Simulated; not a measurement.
Reactions of `BCN=C`.

Gas-phase electronic energies from the program, PBE0-D4/def2-TZVP geometries. CCSD(T)/CBS adds triple-zeta CCSD(T) − MP2 to the extrapolated MP2 energy (def2 sets, frozen cores). This one scheme is used for every species. Double bonds are as drawn, so ΔE can hold a change between cis and trans. Functionals use def2-TZVPP. Elements past krypton have def2 core potentials. For Ge, Sb, Se outer-core shells are correlated without core-valence functions, which leaves a few kJ/mol of doubt a bond. Scalar relativity is left out up to krypton. One conformer a species, not always the lowest.

| reaction | HF/CBS(def2) (eV) | ωB97X-V (eV) | ωB97M-V (eV) | PBE0-D4 (eV) | CCSD(T)/CBS(def2) (eV) |
| --- | --- | --- | --- | --- | --- |
| `BCN=C` + `C/N=C/O` → `BCO/C=N/C` + `C=N` | 0.25 | 0.28 | 0.29 | 0.34 | 0.30 |
| `BCN=C` + `C=C[SiH2]N` → `BN[SiH2]C=C` + `C=NC` | -1.46 | -1.43 | -1.45 | -1.44 | -1.47 |
| `BCN=C` + `CC(N)O` → `BNC(C)O` + `C=NC` | -1.53 | -1.56 | -1.58 | -1.58 | -1.58 |
| `BCN=C` + `[OH][GeH2][F]` → `B[O][GeH2][F]` + `C=NC` | -1.52 | -1.41 | -1.41 | -1.37 | -1.42 |
| `BCN=C` + `[OH][SbH2]` → `C=NC[O][SbH2]` + BH₃ | 0.66 | 0.68 | 0.73 | 0.76 | 0.71 |
| `BCN=C` + `C[SiH](O)F` → `BC[SiH](O)F` + `C=NC` | -0.13 | -0.16 | -0.17 | -0.17 | -0.17 |
| `BCN=C` + `CC(O)[SeH]` → `B[Se]C(C)O` + `C=NC` | -0.98 | -1.08 | -1.08 | -1.17 | -1.17 |
| `BCN=C` + `[SiH3]CS` → `BCSC[SiH3]` + `C=N` | -0.05 | -0.10 | -0.12 | -0.10 | -0.14 |
| `BCN=C` + `O[SiH3]` → `C=NCO[SiH3]` + BH₃ | 0.61 | 0.70 | 0.76 | 0.79 | 0.76 |
| `BCN=C` + `BCCO` → `BCC(B)O` + `C=NC` | 0.17 | 0.08 | 0.07 | 0.07 | 0.06 |

Largest T1 diagnostic: 0.014, for `[OH][SbH2]`.

Wall-clock times of runs on species here (4 to 14 atoms): PBE0-D4/def2-TZVPP single point (24 runs), 0.45 to 6.5 s each on 2 to 4 threads; CCSD(T)/def2-TZVPP single point (24 runs), 0.85 s to 11 min each on 2 to 4 threads, plus one NVIDIA H100 GPU for one of the runs. They ran on various AMD EPYC, Arm Neoverse and Intel Xeon processors (where recorded). Some hosts and some GPUs were shared, and the program was a development build.
